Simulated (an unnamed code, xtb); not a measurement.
## C2H5AlBBr: where a starting geometry ends

The starting geometry of this gas-phase singlet was built from a drawn formula by distance geometry and a force field; its bonds are those of `B/C=[C](/[AlH2])Br`.

```xyz
10

C    -0.7549    0.8296    0.2536
C    -0.3240   -0.0535    1.1707
Al   -0.9294   -1.9704    1.0164
B    -0.3623    2.3564    0.2449
Br    0.7412    0.3821    2.6630
H    -0.7138    3.0427   -0.6212
H     0.3409    2.7592    1.0999
H    -1.3116    0.5172   -0.6278
H    -1.8107   -2.4524   -0.2184
H    -0.4653   -3.0289    2.1382
```

Problem. Where would you expect an optimisation with r2SCAN-D4/def2-SVP to take it?

Solution. It keeps its bonds, and is `B/C=[C](/[AlH2])Br`.

The energy falls by 0.20 eV over 9 steps:

```
step  E − E(last) (eV)
   1             0.201
   2             0.119
   3             0.034
   4             0.020
   5             0.002
   6             0.001
   7             0.000
   8             0.000
   9             0.000
```

Final geometry (Å):

```
atom    x (Å)    y (Å)    z (Å)
   C  -0.7007   0.8587   0.2506
   C  -0.3603  -0.1048   1.1517
  Al  -0.9110  -1.9973   1.0324
   B  -0.3402   2.3644   0.2285
  Br   0.7285   0.2998   2.6837
   H  -0.7532   3.0579  -0.6702
   H   0.3447   2.8499   1.0927
   H  -1.3263   0.4626  -0.5671
   H  -1.7991  -2.3772  -0.2269
   H  -0.4725  -3.0321   2.1441
```

From the same start GFN2-xTB ends elsewhere, differing in Al3–Br5 (2.73 against 3.27 Å here).

No frequencies were run, so the end isn't proven a minimum. Run with the unnamed code, 32 s on 2 threads of Arm Neoverse V1, with other jobs on the host.
